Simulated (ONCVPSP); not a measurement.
## Plane-wave convergence, ONCV potential for Se

```
Element                 : selenium (Se)
Generator               : ONCVPSP 4.0.1
Type                    : optimised norm-conserving Vanderbilt (ONCV)
Functional              : BLYP
Relativity              : scalar-relativistic
Frozen core             : [Ar]
Valence charge          : 16
Reference configuration : 3d10 4s2 4p4
Partial waves           : 4s: rc 1.30 bohr, ncon 3, nbas 7, qcut 4.8 1/bohr, 1 projector; 4p: rc 1.75 bohr, ncon 4, nbas 7, qcut 4 1/bohr, 2 projectors, debl 2.3 Ha; 3d: rc 0.70 bohr, ncon 4, nbas 8, qcut 19 1/bohr, local
Local potential         : the d channel
Core correction         : none
```

For each optimised wave give the share of its norm inside rc, the residual kinetic energy above qcut (Ha) and the cutoffs (Ha) for errors of 10, 1, 0.1 and 0.01 mHa per electron.

```csv
wave,norm inside rc,residual KE,10 mHa,1 mHa,0.1 mHa,0.01 mHa
4s,0.225,7.9e-04,8.2,11.3,29.9,84.4
4p,0.311,2.0e-03,3.0,10.5,40.6,48.6
p projector 2,0.109,5.9e-03,6.1,12.3,38.8,65.6
3d,0.667,3.4e-04,146.4,169.3,331.3,510.9
```

The occupied waves need 169 Ha and 331 Ha for 1 and 0.1 mHa. Note: ghosts flagged at negative energy: s at -921.2 eV, p at -229.3 eV; GHOST(+) flagged for s at 39.8 eV. A true bound ghost makes a file unfit for plane-wave use. 2 of 4 tests not solved or not reliable.

Timing: the ONCVPSP run behind this needed 2.4 s of wall time on one thread (processor not recorded).
